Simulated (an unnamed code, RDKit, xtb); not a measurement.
System: GeO$_{3}$ (charge 0, singlet). SMILES: [O]=[Ge]1[O][O]1

Atoms: Ge1, O2, O3, O4. Bonds: Ge1-O2, Ge1-O3, Ge1-O4, O3-O4.

Optimised bond lengths (Å) and angles (degrees) at several levels: GFN-FF with xtb; GFN1-xTB with xtb; GFN2-xTB with xtb; B3LYP-D3(BJ)/def2-TZVP with the unnamed code.

```tsv
coordinate	GFN-FF	GFN1-xTB	GFN2-xTB	B3LYP-D3(BJ)/def2-TZVP
Ge1-O2	1.668	1.597	1.571	1.626
Ge1-O3	1.758	1.699	1.678	1.761
O2-Ge1-O3	154.1	153.5	152.8	152.5
O3-Ge1-O4	51.8	53.1	54.5	55.0
```
